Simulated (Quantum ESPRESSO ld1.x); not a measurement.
Fm22+, 78 electrons, occupied as [Xe] 4f14 5d10. Method: Dirac Kohn-Sham, PBEsol, spin-unpolarised, spherical densities, point nucleus; computed with ld1.x of Quantum ESPRESSO 7.5.

Spin-orbit splittings of the eigenvalues, e(l+1/2) - e(l-1/2), with zeta = 2 splitting/(2l+1) and mean radii in bohr:

shell  occ.  splitting (eV)  zeta (eV)  <r> j=l-1/2  <r> j=l+1/2
2p        6            5853       3902      0.03949      0.05090
3p        6            1379      919.2       0.1208       0.1412
3d       10           264.4      105.8       0.1211       0.1269
4p        6           376.7      251.1       0.2753       0.3139
4d       10           66.98      26.79       0.3071       0.3181
4f       14           18.76      5.361       0.2996       0.3048
5p        6           105.4      70.24       0.5684       0.6369
5d       10           17.35      6.940       0.6728       0.6918
6p        0           37.78      25.19        1.039        1.135

The run behind this took 0.85 s (wall time) on one thread (processor not recorded).
